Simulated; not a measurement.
Gas-phase reaction R1 → P1 + P2, each structure at its B3LYP-D3(BJ)/def2-TZVP stationary point, reached from a drawn start (curvature not checked).
R1: F5Ta (SMILES [F][Ta]([F])([F])([F])[F]), charge 0, multiplicity 1.
P1, F4Ta (SMILES [F][Ta]([F])([F])[F]) (charge 0, multiplicity 2):
```xyz
5

Ta    -0.0001    -0.0001     0.0005
F      1.2491     0.6167     1.2555
F      1.2490    -0.6247    -1.2506
F     -1.2437     0.6404    -1.2480
F     -1.2542    -0.6322     1.2428
```
P2: F atom, charge 0, multiplicity 2.

```csv
level,reaction energy (kcal/mol),cost
HF/def2-SVP,88.17,-
HF/def2-TZVPP,93.24,-
HF/def2-QZVPP,93.62,-
PBE/def2-TZVPP,144.34,×1
BLYP/def2-TZVPP,140.61,×0.9
B97M-V/def2-TZVPP,141.60,×3
wB97X-V/def2-TZVPP,140.66,×3
wB97M-V/def2-TZVPP,139.34,×4
MP2/def2-TZVPP,147.55,-
"MP2/CBS(def2-TZVPP, def2-QZVPP)",149.97,-
SCS-MP2/def2-SVP,136.82,-
CCSD(T)/def2-SVP,131.53,×5
CCSD(T)/def2-TZVPP,137.81,×80
"MP2/CBS(def2-TZVPP, def2-QZVPP) + ΔCCSD(T)/def2-TZVPP",140.23,×80
```

P less R. No zero-point or thermal terms; singlets are restricted closed shells; open shells are unrestricted; no spin–orbit coupling. The spin states of the d-block species are the ones drawn and need not be the lowest.

Frozen-core correlation throughout. CBS: X⁻³ extrapolation of the correlation energy, Hartree–Fock from the larger set.

Codes used: the program with Gaussian orbitals. Each number belongs to the level named beside it. Elements past Kr take the def2 small-core potentials, without spin–orbit coupling.

Costs are rough ratios of core time to PBE/def2-TZVPP (about 11 s over the structures, on one shared machine); a dash marks a level with no comparable run of its own.
